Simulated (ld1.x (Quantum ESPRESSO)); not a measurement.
# How hard is this Fr (Z = 87) PAW potential?

```
Element                 : francium
Generator               : ld1.x (Quantum ESPRESSO) 7.5
Type                    : PAW
Functional              : PBEsol
Relativity              : scalar-relativistic
Frozen core             : [Xe] 4f14 5d10
Valence charge          : 9
Reference configuration : 6s2 6p6 7s1 7p0
Partial waves           : 6s (bound): rcut 2.50, rcutus 3.15 bohr; 7s (bound): rcut 2.50, rcutus 3.15 bohr; 6p (bound): rcut 3.50, rcutus 3.75 bohr; 7p (bound, empty): rcut 3.50, rcutus 3.75 bohr; 6d channel at 0.35 Ry: rcut 2.90, rcutus 3.35 bohr; 6d channel at 2.6 Ry: rcut 2.90, rcutus 3.35 bohr; 5f channel at 0.45 Ry: rcut 3.25, rcutus 3.90 bohr; 5f channel at 1.5 Ry: rcut 3.25, rcutus 3.90 bohr
Local potential         : all-electron potential smoothed inside 3.85 bohr (lloc = -1)
Core correction         : Bessel-smoothed model core, default radius (core density twice the valence density)
Augmentation charge     : PSQ, inside the norm-conserving radii
```

The pseudo-atom Hamiltonian at the reference potential is diagonalised in spherical Bessel functions j_l(qr) that vanish at 20 bohr, with q² up to the cutoff. All-electron valence levels (Ry): 6s -2.0971, 7s -0.1595, 6p -0.8999, 7p -0.0427.

Q: How do the lowest levels (Ry) of each channel move with the cutoff, and are there ghosts?

A:

```csv
cutoff (Ry),s #1,s #2,s #3,p #1,p #2,d #1,f #1,f #2,Σ f·Δε (mRy)
8,-2.0969,-0.1585,0.0127,-0.8999,-0.0410,-0.0147,0.0802,0.1918,2.4
10,-2.0971,-0.1596,0.0123,-0.9000,-0.0417,-0.0148,0.0802,0.1918,0.4
12,-2.0971,-0.1596,0.0123,-0.9000,-0.0417,-0.0148,0.0802,0.1918,0.2
15,-2.0971,-0.1597,0.0123,-0.9000,-0.0418,-0.0148,0.0802,0.1918,0.2
400,-2.0971,-0.1597,0.0123,-0.9000,-0.0418,-0.0148,0.0802,0.1917,0.0
```

Result: no extra level below or beside the all-electron valence levels (s, p, d, f tested); 10 mRy is reached at 8 Ry and 1 mRy at 10 Ry.

Test run stopped at test 4 of 5 (negative rho).

Cost: the calculation behind this took 2.2 s (wall time) on one thread (processor not recorded).
